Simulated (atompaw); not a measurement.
## La (Z = 57) PAW (atompaw): all-electron and pseudo phase curves

```
Element                 : lanthanum
Generator               : atompaw 4.2.0.5
Type                    : PAW
Functional              : PBEsol
Relativity              : scalar-relativistic
Frozen core             : [Kr] 4d10 5s2
Valence charge          : 9
Reference configuration : 4f0 5p6 5d1 6s1 6p0 (charge +1)
Partial waves           : 6s (bound): rc 3.00 bohr; 6s channel at 1.15 Ry: rc 3.00 bohr; 5p (bound): rc 2.65 bohr; 6p (bound, empty): rc 3.00 bohr; 5d (bound): rc 3.00 bohr; 5d channel at 0.05 Ry: rc 3.00 bohr; 4f (bound, empty): rc 1.30 bohr; 4f channel at 4.1 Ry: rc 1.30 bohr
Local potential         : troulliermartins scheme with l = 4 at 1 Ry, radius 3.00 bohr
Core correction         : smooth core density matched at 1.90 bohr
Augmentation charge     : sinc compensation charge, radius 2.95 bohr; PAW radius 3.00 bohr; waves and projectors: custom rrkj vanderbiltortho
```

The phase is arctan(r·u′/u) with u = r·R(r), unwrapped; energies in Ry, scanned from -4 to 5 Ry. A pole is an energy at which the radial function vanishes at the test radius. The pseudo phase is shifted by a multiple of π to meet the all-electron one at the reference energy, and phase errors are pseudo minus all-electron; the curves can meet again beyond the range given. Levels narrower than the energy grid can be missing from the lists of poles.

```json
{"channel": "s", "radius (bohr)": "3.00", "reference energy (Ry)": "-0.62", "poles, all-electron": "-3.19, 2.50", "poles, pseudo": "2.32", "unbroken range about the reference energy with phases within 0.05 rad": "-2.7 to 2.8", "phase error 1 Ry above the reference energy (rad)": "-0.004"}
{"channel": "p", "radius (bohr)": "3.00", "reference energy (Ry)": "-0.40", "poles, all-electron": "-1.83, 3.72", "poles, pseudo": "-1.83, 4.72", "unbroken range about the reference energy with phases within 0.05 rad": "below 0.7", "phase error 1 Ry above the reference energy (rad)": "+0.036"}
{"channel": "d", "radius (bohr)": "3.00", "reference energy (Ry)": "-0.63", "poles, all-electron": "0.21", "poles, pseudo": "0.21", "unbroken range about the reference energy with phases within 0.05 rad": "below 2.1", "phase error 1 Ry above the reference energy (rad)": "-0.000"}
{"channel": "f", "radius (bohr)": "3.00", "reference energy (Ry)": "-0.75", "poles, all-electron": "-0.69, 2.82", "poles, pseudo": "-0.69, 2.81", "unbroken range about the reference energy with phases within 0.05 rad": "the whole range", "phase error 1 Ry above the reference energy (rad)": "-0.003"}
```

Note: ghost state, extra bound levels that the all-electron valence spectrum of the same l lacks: s at -244.9 eV. A true bound ghost makes a file unfit for plane-wave use.

Phases in the d channel:

| E (Ry) | all-electron | pseudo |
| --- | --- | --- |
| -4.00 | 1.384 | 1.383 |
| -3.52 | 1.367 | 1.366 |
| -3.04 | 1.345 | 1.344 |
| -2.56 | 1.313 | 1.312 |
| -2.08 | 1.262 | 1.261 |
| -1.60 | 1.161 | 1.161 |
| -1.12 | 0.850 | 0.849 |
| -0.64 | -0.727 | -0.727 |
| -0.16 | -1.429 | -1.429 |
| 0.32 | -1.598 | -1.598 |
| 0.80 | -1.694 | -1.694 |
| 1.28 | -1.786 | -1.788 |
| 1.76 | -1.922 | -1.933 |
| 2.24 | -2.242 | -2.313 |
| 2.72 | -3.326 | -3.598 |
| 3.20 | -4.207 | -4.313 |
| 3.68 | -4.457 | -4.513 |
| 4.16 | -4.564 | -4.603 |
| 4.64 | -4.624 | -4.658 |

Run time: the atompaw run behind this took 22 s of wall time on one thread (processor not recorded).
